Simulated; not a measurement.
Species: Th5+. Configuration: [Hg] 6p5.

All-electron calculation, Dirac Kohn-Sham, PBE, spin-unpolarised, spherical densities, point nucleus; open shells are shared between the two j in proportion to 2j + 1. Program: a radial shooting solver on a logarithmic mesh with Libxc functionals.

Energy parts (hartree):
| part | energy |
|---|---|
| total | -26531.8743 |
| kinetic | 32184.6798 |
| electron-nucleus | -68035.6819 |
| Hartree | 9777.1775 |
| exchange-correlation | -458.0496 |

Orbitals (lengths in bohr, moments of r in powers of bohr; r(90%) holds 90 % of the orbital's charge):
| orbital | occ. | eigenvalue (hartree) | r(90%) |
|---|---|---|---|
| 1s1/2 | 2 | -4037.474 | 0.0260 |
| 2s1/2 | 2 | -749.2681 | 0.0923 |
| 2p1/2 | 2 | -721.8617 | 0.0801 |
| 2p3/2 | 4 | -595.6311 | 0.0933 |
| 3s1/2 | 2 | -189.0617 | 0.224 |
| 3p1/2 | 2 | -176.6551 | 0.216 |
| 3p3/2 | 4 | -147.7412 | 0.241 |
| 3d3/2 | 4 | -128.0128 | 0.216 |
| 3d5/2 | 6 | -122.0834 | 0.223 |
| 4s1/2 | 2 | -48.84088 | 0.475 |
| 4p1/2 | 2 | -43.29763 | 0.479 |
| 4p3/2 | 4 | -35.84510 | 0.529 |
| 4d3/2 | 4 | -26.99174 | 0.540 |
| 4d5/2 | 6 | -25.61407 | 0.556 |
| 4f5/2 | 6 | -14.00297 | 0.572 |
| 4f7/2 | 8 | -13.65168 | 0.580 |
| 5s1/2 | 2 | -12.10683 | 0.985 |
| 5p1/2 | 2 | -9.99831 | 1.04 |
| 5p3/2 | 4 | -8.28768 | 1.15 |
| 5d3/2 | 4 | -5.20550 | 1.33 |
| 5d5/2 | 6 | -4.95246 | 1.37 |
| 6s1/2 | 2 | -3.34287 | 2.11 |
| 6p1/2 | 1.66667 | -2.70587 | 2.33 |
| 6p3/2 | 3.33333 | -2.37688 | 2.57 |

The highest occupied level is 6p3/2 at -64.678 eV. Summed over all electrons, <r^2> = 42.65 bohr^2, which gives a Langevin (diamagnetic) susceptibility term of -33.8 x 10^-6 cm^3/mol.

Timing: the run behind this needed 0.2 s on one thread (processor not recorded).
